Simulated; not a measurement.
Results of a calculation; reference values are marked as such.
U2+, 90 electrons, occupied as [Xe] 4f14 5d10 5f4 6s1.75 6p6 6d0.25 (fractional occupations, a model configuration).

Code: a radial shooting solver on a logarithmic mesh with Libxc functionals. Model: Dirac Kohn-Sham, PBE, spin-unpolarised, spherical densities, point nucleus; open shells fill j = l - 1/2 first.

Energy parts (eV):
part                       energy
total                  -764146.84
kinetic                 937863.30
electron-nucleus      -1973125.25
Hartree                 284137.66
exchange-correlation    -13022.55

Orbitals (lengths in bohr, moments of r in powers of bohr; <r^-3> diverges for s and p1/2):
orbital  occ.  eigenvalue (eV)  <r^-3>      <r>
1s1/2       2        -115845.0       -  0.01364
2s1/2       2        -21641.41       -  0.05649
2p1/2       2        -20862.33       -  0.04576
2p3/2       4        -17032.40   35330  0.05599
3s1/2       2        -5469.052       -   0.1471
3p1/2       2        -5116.298       -   0.1382
3p3/2       4        -4233.790    8762   0.1566
3d3/2       4        -3677.799    1559   0.1351
3d5/2       6        -3498.869    1200   0.1405
4s1/2       2        -1400.134       -   0.3199
4p1/2       2        -1241.446       -   0.3183
4p3/2       4        -1011.405    2310   0.3548
4d3/2       4        -759.4455   385.4   0.3517
4d5/2       6        -717.1671   288.7   0.3626
4f5/2       6        -386.1067   71.14   0.3521
4f7/2       8        -375.0960   66.58   0.3575
5s1/2       2        -317.8834       -   0.6680
5p1/2       2        -256.4572       -   0.6955
5p3/2       4        -202.2117   542.2   0.7750
5d3/2       4        -112.6843   74.29   0.8707
5d5/2       6        -104.6839   54.81   0.8993
5f5/2       4         -14.1488   5.376    1.511
5f7/2       0         -13.3701   4.844    1.562
6s1/2    1.75         -58.3313       -    1.487
6p1/2       2         -40.9148       -    1.667
6p3/2       4         -32.3280   82.22    1.903
6d3/2    0.25         -13.6260   5.853    2.786
6d5/2       0         -13.0088   4.203    2.898

The highest occupied level is 6d3/2 at -13.626 eV. The density falls to 0.001 e/bohr^3 at r = 3.92 bohr. Summed over all electrons, <r^2> = 59.28 bohr^2, which gives a Langevin (diamagnetic) susceptibility term of -47 x 10^-6 cm^3/mol.

Timing: the run behind this took 0.26 s on one thread (processor not recorded).
